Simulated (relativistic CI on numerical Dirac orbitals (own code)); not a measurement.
Calculated levels, Mt³⁸⁺

These numbers are calculated, not measured: Dirac-Coulomb-Breit CI, orbitals from a KLI potential per configuration, model QED (radiative potential, 1s self-energy scaled to tabulated hydrogen-like ionisation energies), unscaled Slater integrals (own radial code, finite nucleus).

Configuration list (outside the closed core [Kr] 4d10 4f14): 5s²5p⁶5d³, 5s²5p⁶5d²5f, 5s²5p⁵5d⁴, 5s²5p⁶5d²5g, 5s²5p⁶5d²6s, 5s5p⁶5d⁴, 5s²5p⁶5d5f6s, 5s²5p⁶5d²6p, 5s5p⁶5d³5f, 5s²5p⁶5d5f5g, 5s²5p⁶5d5f², 5s²5p⁶5f³, 5s²5p⁶5f²5g, 5s²5p⁶5f²6s, 5s²5p⁶5f²6p, 5s²5p⁶5d5g², 5s²5p⁶5f5g², 5s²5p⁶5g³, 5s²5p⁶5g²6s, 5s²5p⁶5g²6p, 5s²5p⁶5d6s², 5s²5p⁶5f6s², 5s²5p⁶5g6s², 5s²5p⁶6s²6p, 5p⁶5d⁵, 5p⁵5d⁶, 5s²5p⁶5d5f6p, 5s²5p⁶5f5g6p, 5s²5p⁶5f6s6p, 5s²5p⁶5f6p². Double excitations out of closed p, d and f shells are left out; levels of such configurations are missing from the list, as are those of other unlisted configurations, and high levels can miss mixing partners. These lack a partner that the ground configuration has and come out too high: 5s5p⁶5d³5f.

The lowest level is 5s²5p⁶5d³ ²D3/2, with 42 % of that term; Hund's rules for 5s²5p⁶5d³ give ⁴F with J = 3/2, of which the calculation keeps J, while another term leads.

```csv
No.,Configuration,Term,J,E (eV),%,Next component (%),jj configuration (%)
1,5s²5p⁶5d³,²D,3/2,0.000,42,40 ⁴F,5d3/2^3 (99)
2,5s²5p⁶5d³,⁴F,5/2,31.318,79,18 ²D,5d3/2^2 5d5/2 (99)
3,5s²5p⁶5d³,⁴P,3/2,32.952,38,34 ⁴F,5d3/2^2 5d5/2 (99)
4,5s²5p⁶5d³,⁴P,1/2,34.696,56,44 ²P,5d3/2^2 5d5/2 (100)
5,5s²5p⁶5d³,²G,7/2,34.914,50,27 ⁴F,5d3/2^2 5d5/2 (99)
6,5s²5p⁶5d³,²H,9/2,34.989,49,41 ²G,5d3/2^2 5d5/2 (100)
7,5s²5p⁶5d³,²D,5/2,42.246,49,26 ⁴P,5d3/2^2 5d5/2 (98)
8,5s²5p⁶5d³,⁴F,7/2,65.440,71,27 ²G,5d3/2 5d5/2^2 (99)
9,5s²5p⁶5d³,⁴F,9/2,67.302,49,40 ²H,5d3/2 5d5/2^2 (99)
10,5s²5p⁶5d³,⁴P,3/2,68.197,40,36 ²D,5d3/2 5d5/2^2 (100)
11,5s²5p⁶5d³,²P,1/2,69.162,56,44 ⁴P,5d3/2 5d5/2^2 (100)
12,5s²5p⁶5d³,⁴P,5/2,69.422,47,31 ²D,5d3/2 5d5/2^2 (98)
13,5s²5p⁶5d³,²H,11/2,70.533,100,,5d3/2 5d5/2^2 (100)
14,5s²5p⁶5d³,²F,5/2,72.653,43,43 ²D,5d3/2 5d5/2^2 (99)
15,5s²5p⁶5d³,²F,7/2,72.793,75,23 ²G,5d3/2 5d5/2^2 (99)
16,5s²5p⁶5d³,²D,3/2,78.815,83,13 ²P,5d3/2 5d5/2^2 (98)
17,5s²5p⁶5d³,²G,9/2,101.255,48,41 ⁴F,5d5/2^3 (99)
18,5s²5p⁶5d³,²P,3/2,104.957,44,38 ²D,5d5/2^3 (99)
19,5s²5p⁶5d³,²D,5/2,108.097,57,21 ²F,5d5/2^3 (98)
20,5s²5p⁵5d⁴,⁴P°,3/2,155.968,20,19 ⁴D°,5p3/2^3 5d3/2^4 (97)
21,5s²5p⁵5d⁴,⁴D°,5/2,184.203,27,25 ⁶D°,5p3/2^3 5d3/2^3 5d5/2 (96)
22,5s²5p⁵5d⁴,⁴P°,1/2,187.430,27,24 ²P°,5p3/2^3 5d3/2^3 5d5/2 (98)
23,5s²5p⁵5d⁴,⁴D°,7/2,187.765,24,22 ²F°,5p3/2^3 5d3/2^3 5d5/2 (95)
24,5s²5p⁵5d⁴,⁴F°,9/2,188.030,28,21 ⁴G°,5p3/2^3 5d3/2^3 5d5/2 (96)
25,5s²5p⁵5d⁴,²D°,3/2,188.045,26,22 ⁴F°,5p3/2^3 5d3/2^3 5d5/2 (97)
26,5s²5p⁵5d⁴,⁴G°,11/2,190.260,31,28 ²H°,5p3/2^3 5d3/2^3 5d5/2 (98)
27,5s²5p⁵5d⁴,²G°,7/2,190.696,23,20 ²F°,5p3/2^3 5d3/2^3 5d5/2 (96)
28,5s²5p⁵5d⁴,⁴F°,5/2,192.504,23,23 ²F°,5p3/2^3 5d3/2^3 5d5/2 (97)
29,5s²5p⁵5d⁴,⁴D°,3/2,193.777,22,18 ⁴P°,5p3/2^3 5d3/2^3 5d5/2 (93)
30,5s²5p⁵5d⁴,⁴D°,5/2,195.045,24,18 ⁴F°,5p3/2^3 5d3/2^3 5d5/2 (96)
31,5s²5p⁵5d⁴,²G°,9/2,196.535,31,21 ⁴F°,5p3/2^3 5d3/2^3 5d5/2 (97)
32,5s²5p⁵5d⁴,⁴F°,7/2,197.430,24,24 ²F°,5p3/2^3 5d3/2^3 5d5/2 (96)
33,5s²5p⁵5d⁴,²F°,5/2,200.439,31,30 ⁴G°,5p3/2^3 5d3/2^3 5d5/2 (78)
34,5s²5p⁵5d⁴,²D°,3/2,204.323,32,25 ⁴F°,5p3/2^3 5d3/2^3 5d5/2 (75)
35,5s²5p⁵5d⁴,⁴D°,1/2,204.513,33,27 ²P°,5p3/2^3 5d3/2^3 5d5/2 (85)
36,5s²5p⁵5d⁴,⁶D°,7/2,216.443,31,17 ⁶F°,5p3/2^3 5d3/2^2 5d5/2^2 (93)
37,5s²5p⁵5d⁴,⁶D°,9/2,217.033,29,15 ⁴H°,5p3/2^3 5d3/2^2 5d5/2^2 (95)
38,5s²5p⁵5d⁴,⁶D°,3/2,218.490,22,19 ²P°,5p3/2^3 5d3/2^2 5d5/2^2 (94)
39,5s²5p⁵5d⁴,⁴P°,1/2,218.896,32,29 ⁴D°,5p3/2^3 5d3/2^2 5d5/2^2 (99)
40,5s²5p⁵5d⁴,⁴G°,11/2,219.617,33,23 ⁴H°,5p3/2^3 5d3/2^2 5d5/2^2 (98)
41,5s²5p⁵5d⁴,⁴F°,5/2,220.373,24,23 ⁶P°,5p3/2^3 5d3/2^2 5d5/2^2 (96)
42,5s²5p⁵5d⁴,⁴D°,7/2,220.792,29,19 ⁴F°,5p3/2^3 5d3/2^2 5d5/2^2 (94)
43,5s²5p⁵5d⁴,⁴D°,5/2,221.657,37,14 ⁴F°,5p3/2^3 5d3/2^2 5d5/2^2 (87)
44,5s²5p⁵5d⁴,⁴H°,13/2,221.785,45,45 ⁴I°,5p3/2^3 5d3/2^2 5d5/2^2 (99)
45,5s²5p⁵5d⁴,⁴G°,11/2,222.608,30,25 ²I°,5p3/2^3 5d3/2^2 5d5/2^2 (97)
```

Energies count from the lowest computed level; ° marks odd parity. Filled j subshells are mostly left out of the jj labels.

The mean weight of the leading LS term, summed over parents, in these 45 levels is 40 %, and that of the leading jj configuration (from the same eigenvectors) 96 %, so jj coupling describes them better and the LS labels are nominal.

At this charge energies of transitions that change n are usually good to better than 1 %, and those within a shell (Δn = 0) to a few per cent. Terms inside the open d or f shell come out 10 to 20 % too wide with unscaled integrals.

LS names give the leading component of a level, which can be under half, so a name can repeat, a term be missing and a line seem to break the LS rules.

The run behind this took 3.6 s on one thread of Intel Xeon Platinum 8375C (Ice Lake). The host was shared with other jobs, which can slow a run.
